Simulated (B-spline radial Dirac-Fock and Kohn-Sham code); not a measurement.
# Total conversion coefficients of Th against transition energy

Level of theory: a Dirac-Hartree-Slater potential of the neutral atom with a Latter tail (no hole, which puts coefficients of high multipoles low close above an edge), finite nucleus with surface currents; a radial B-spline solver. Subshells within 1 keV of threshold and pair formation are left out.

```csv
energy (keV),E1,E2,E3,E5,M1,M2
12,8.49,95900,3.86e+07,3.40e+12,499,326000
14.5,5.13,37500,1.13e+07,5.71e+11,284,130000
15.6,4.22,26100,7.08e+06,2.88e+11,228,91000
21.5,6.87,20000,2.31e+06,1.49e+10,356,67600
24.8,4.75,9850,987000,4.12e+09,233,34200
27.7,3.56,5700,512000,1.55e+09,168,20300
50,0.750,316,16000,1.16e+07,29.2,1310
60.6,0.450,125,5250,2.60e+06,16.6,550
65.3,0.369,87.1,3420,1.47e+06,13.3,394
100,0.119,11.6,304,62300,3.86,61.9
200,0.0947,0.671,7.45,488,2.62,11.5
203,0.0914,0.635,6.91,442,2.51,10.9
294,0.0391,0.182,1.21,40.7,0.896,3.10
335,0.0293,0.123,0.699,18.5,0.626,2.02
375,0.0230,0.0896,0.446,9.59,0.460,1.41
425,0.0177,0.0643,0.280,4.79,0.327,0.950
500,0.0127,0.0431,0.161,2.05,0.211,0.576
715,0.00637,0.0195,0.0563,0.405,0.0812,0.201
864,0.00451,0.0133,0.0348,0.195,0.0493,0.118
935,0.00391,0.0114,0.0288,0.147,0.0400,0.0947
995,0.00351,0.0101,0.0249,0.119,0.0339,0.0799
1000,0.00348,0.0100,0.0246,0.117,0.0335,0.0788
1020,0.00336,0.00968,0.0235,0.110,0.0318,0.0747
1300,0.00221,0.00614,0.0138,0.0515,0.0168,0.0392
1490,0.00175,0.00477,0.0103,0.0350,0.0117,0.0275
1920,0.00115,0.00300,0.00614,0.0179,0.00598,0.0144
2000,0.00108,0.00278,0.00565,0.0162,0.00537,0.0130
2120,0.000979,0.00250,0.00503,0.0140,0.00459,0.0112
```

Q: How fast do they fall between 1920 and 2120 keV?

A: As powers of the energy: E1 E^-1.64, E2 E^-1.83, E3 E^-2.00, E5 E^-2.48, M1 E^-2.67, M2 E^-2.51.

Values without a named source are computed, but for edge energies of neutral atoms, which are taken from tables.
